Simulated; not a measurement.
`BCCO` + `O[SiH2]C(F)Cl` → `B[SiH2]C(F)Cl` + `OCCO`  (formal exchange of groups at a B–C bond)

Computed with an electronic-structure code on PBE0-D4/def2-TZVP structures; ΔE is electronic, products minus reactants. CCSD(T)/CBS adds triple-zeta CCSD(T) − MP2 to the extrapolated MP2 energy (def2 sets, frozen cores). This one scheme is used for every species. Functionals use def2-TZVPP. B3LYP here is the variant with VWN-RPA as its local correlation; programs differ in this. Each species was taken in one conformer, which may not be the lowest.

| level | ΔE (kcal/mol) | difference from CCSD(T)/CBS |
| --- | --- | --- |
| B3LYP-D4 | 46.5 | -0.9 |
| B2PLYP | 47.7 | 0.3 |
| r2SCAN | 46.9 | -0.5 |
| PBE0 | 44.6 | -2.8 |
| HF/def2-TZVPP | 48.3 | 0.9 |
| MP2/def2-TZVPP | 49.8 | 2.4 |
| HF/def2-QZVPP | 48.7 | 1.3 |
| MP2/def2-QZVPP | 50.6 | 3.2 |
| MP2/CBS(def2) | 50.9 | 3.5 |
| CCSD/CBS(def2) | 47.7 | 0.3 |
| CCSD(T)/CBS | 47.4 | 0 |

Largest T1 diagnostic among the species: 0.012.

From PBE to PBE0 (25 % exact exchange), in def2-TZVPP and without D4, ΔE moves by +1.5 kcal/mol.

CCSD(T)/CBS has its own doubt, a few kJ/mol and more with outer-core shells, so smaller differences from it don't rank the levels.

Wall times of runs on species here: CCSD(T)/def2-TZVPP single point (4 runs), 11 s to 2.3 min each. They ran on 2 to 4 threads of various AMD EPYC, Arm Neoverse and Intel Xeon processors, plus one NVIDIA H100 GPU for one of the runs. Shared hosts and GPUs; development build.
